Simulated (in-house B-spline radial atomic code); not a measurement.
Orbital energies and mean radii along the 9-electron series, configuration 1s2 2s2 2p1/2(2) 2p3/2(3). The effective charge is n√(-2ε), a non-relativistic measure. Computed with an all-electron radial atomic-structure program (B-spline basis): Dirac-Hartree-Fock, jj configuration that fills j = l - 1/2 first, finite nuclei.

For ions that NIST doesn't list, the configuration is carried over from the isoelectronic series.

```
   ion    Z  energy of 2p3/2 (Eh)  mean radius of 2p3/2 (bohr)  energy of 2p1/2 (Eh)  mean radius of 2p1/2 (bohr)  effective charge of 2p3/2
Mt100+  109               -1370.4                     0.044947              -1725.11                     0.032681                     104.71
Ds101+  110              -1398.02                     0.044471              -1771.26                     0.032032                     105.76
Rg102+  111              -1425.95                     0.044003              -1818.71                     0.031388                     106.81
Cn103+  112              -1454.18                     0.043543              -1867.48                     0.030749                     107.86
Fl105+  114              -1511.56                     0.042648              -1969.32                     0.029485                     109.97
Mc106+  115              -1540.71                     0.042212              -2022.54                     0.028858                     111.02
Lv107+  116              -1570.16                     0.041783              -2077.39                     0.028236                     112.08
Ts108+  117              -1599.93                     0.041361              -2133.97                     0.027617                     113.13
Og109+  118              -1630.01                     0.040946              -2192.39                        0.027                     114.19
```

Q: How does the screening of 2p3/2 change?

A: Z less the effective charge goes from 4.29 at Z = 109 to 3.81 at Z = 118.

Time and hardware: 9 timed runs behind this took 0.12 to 0.4 s of wall time each (median 0.18 s), on one thread (processor not recorded).
